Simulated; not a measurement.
`CC[Se][SiH3]` + `C[SiH3]` → `[SiH3]C[Se][SiH3]` + `CC`  (formal exchange of groups at the Se–C bond)

Computed with an electronic-structure code on PBE0-D4/def2-TZVP structures; ΔE is electronic, products minus reactants. CBS: MP2 limit from def2 TZ/QZ plus the TZ coupled-cluster correction, frozen cores. This one scheme is used for every species. DFT in def2-TZVPP. For Se outer-core shells are correlated without core-valence functions, which leaves a few kJ/mol of doubt a bond. Scalar relativity is left out up to krypton. Each species was taken in one conformer, which may not be the lowest.

(1) Is it downhill or uphill in electronic energy at CCSD(T)/CBS, and by how much? (Best estimate.)

(2) What do these levels give: PBE-D4, ωB97M-V, B2PLYP, r2SCAN, HF/def2-TZVPP, CCSD(T)/def2-TZVPP? (Best estimate.)

Largest T1 diagnostic among the species: 0.010.

Results:

(1) Computed: Uphill: ΔE = +7.2 kJ/mol.

(2) Computed: PBE-D4 6.7, ωB97M-V 7.6, B2PLYP 9.2, r2SCAN 10.3, HF/def2-TZVPP 10.6, CCSD(T)/def2-TZVPP 7.8 kJ/mol.

The D4 term adds −4.5 kJ/mol with B3LYP and −2.6 kJ/mol with PBE0; it sums over pairs of atoms, weighted by their polarisabilities, and B3LYP, whose exchange is more repulsive, gets the larger term.

B3LYP here is the variant with VWN-RPA as its local correlation; programs differ in this.

Wall-clock times of runs on species here (8 to 12 atoms): PBE-D4/def2-TZVPP single point (4 runs), 0.75 to 2.9 s each; CCSD(T)/def2-TZVPP single point (4 runs), 3.9 s to 3.5 min each. They ran on 2 to 4 threads of various AMD EPYC and Arm Neoverse processors (where recorded). Some hosts were shared, so the times are rough. The program was a development build.
